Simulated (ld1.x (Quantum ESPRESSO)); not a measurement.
# PBE TM dataset for Fr, scalar-relativistic all-electron reference.

```json
{
 "Element": "Fr",
 "Generator": "ld1.x (Quantum ESPRESSO) 7.5",
 "Type": "norm-conserving Troullier–Martins (Kleinman–Bylander form)",
 "Functional": "PBE",
 "Relativity": "scalar-relativistic",
 "Frozen core": "[Rn]",
 "Valence charge": "1",
 "Reference configuration": "7s1 7p0",
 "Partial waves": "7p (bound, empty): rc 4.20 bohr; 6d channel at 0.35 Ry: rc 3.40 bohr; 7s (bound): rc 4.20 bohr",
 "Local potential": "the s channel",
 "Core correction": "a·sin(br)/r model core inside 2.35 bohr"
}
```

All-electron outer shells of the reference configuration (PBE, scalar-relativistic, ld1.x):

```json
{"shell": "6p", "level (eV)": "-12.21", "outermost node (bohr)": "1.01", "outermost maximum (bohr)": "1.93"}
{"shell": "7s", "level (eV)": "-2.17", "outermost node (bohr)": "2.12", "outermost maximum (bohr)": "4.58"}
{"shell": "7p", "level (eV)": "-0.61", "outermost node (bohr)": "2.81", "outermost maximum (bohr)": "7.00"}
```

Results:

- Cutoffs needed: 6 Ry and 6 Ry (the cutoffs (Ry, on a coarse ladder) from which the occupation-weighted sum of valence levels, in a spherical-Bessel basis at the reference potential, stays within 10 and 1 mRy of its value at 400 Ry)
- Ghost test: ghost state, extra bound levels that the all-electron valence spectrum of the same l lacks: p at -47.9 eV; a true bound ghost makes a file unfit for plane-wave use (spherical-Bessel basis up to 400 Ry, 20 bohr box)
- Largest excitation error: -14 meV (all-electron minus pseudo) for 7s0 7p1, out of 2 test configurations

Generation and tests took about 1.2 s on one core of a shared server CPU.
